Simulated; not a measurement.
Reactions of C3H10OSi (`OCCC[SiH3]`).

Gas-phase electronic energies from the program, PBE0-D4/def2-TZVP geometries. CBS: MP2 limit from def2 TZ/QZ plus the TZ coupled-cluster correction, frozen cores. This one scheme is used for every species. Functionals use def2-TZVPP. B3LYP here is the variant with VWN-RPA as its local correlation; programs differ in this. def2 core potentials past Kr. For As, Br, Te outer-core shells are correlated without core-valence functions, which leaves a few kJ/mol of doubt a bond. Scalar relativity is left out up to krypton. Each species was taken in one conformer, which may not be the lowest.

```tsv
reaction	ωB97X-V (kJ/mol)	B3LYP-D4 (kJ/mol)	B2PLYP (kJ/mol)
`OCCC[SiH3]` + `O[Si]F` → `F[Si]O[SiH3]` + `CCCO`	-105	-110	-114
`OCCC[SiH3]` → `CC(C)O[SiH3]`	-111	-115	-117
`OCCC[SiH3]` + `CC[AsH]C` → `CC[AsH][SiH3]` + `CCCCO`	-22	-23	-23
`OCCC[SiH3]` → `C[Si](C)(C)O`	-274	-281	-285
`OCCC[SiH3]` → `CC([SiH3])CO`	2	3	2
`OCCC[SiH3]` → `CCC[SiH2]O`	-167	-170	-174
`OCCC[SiH3]` + `CCB(F)Br` → `FB([SiH3])Br` + `CCCCCO`	59	59	60
`OCCC[SiH3]` + `C[CH2][AlH][TeH]` → `[SiH3][CH2][AlH][TeH]` + `CCCCO`	-34	-32	-35
`OCCC[SiH3]` + `C#CO` → `C#COC[SiH3]` + `CCO`	49	43	44
`OCCC[SiH3]` + `NC(N)(F)F` → `NC(F)(F)N[SiH3]` + `CCCO`	-54	-55	-57
```

Give the CCSD(T)/CBS values in the same order. (Estimate.)

Computed: -107, -113, -23, -284, 1, -174, 59, -36, 53, -54 kJ/mol.

Largest T1 diagnostic: 0.015, for `O[Si]F`.

Wall-clock times of runs on species here: CCSD(T)/def2-TZVPP single point (21 runs), 2.7 s to 17 min each. They ran on 2 to 4 threads of various AMD EPYC, Arm Neoverse and Intel Xeon processors (where recorded), plus one NVIDIA H100 GPU for 2 of the runs. Some shared hosts and GPUs; development build.
